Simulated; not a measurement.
Results at the PBE0-D4/def2-TZVP geometry: HOMO energy (PBE0/def2-TZVPP) -7.60 eV; size of the dipole moment (PBE/def2-TZVPP) 1.84 D; size of the dipole moment (ωB97M-V/def2-TZVPP) 2.04 D.

Each molecule was computed in one conformer, which needn't be the lowest.

Task: Which molecule gave them?
A. `C[SiH2]C(N)F`
B. `C1[SiH2]CS1`
C. `[SiH3]BCBr`
D. `B[SiH2]CBr`

Result: D. The others give `C[SiH2]C(N)F`: -7.86, 1.44, 1.40; `C1[SiH2]CS1`: -6.45, 1.17, 1.29; `[SiH3]BCBr`: -7.97, 2.08, 2.03.

Wall times of runs on species here: PBE0-D4/def2-TZVP vibrational analysis (2 runs), 72 s to 2.1 min each. They ran on 2 to 4 threads of AMD EPYC 9R45 (where recorded). Some shared hosts; development build.
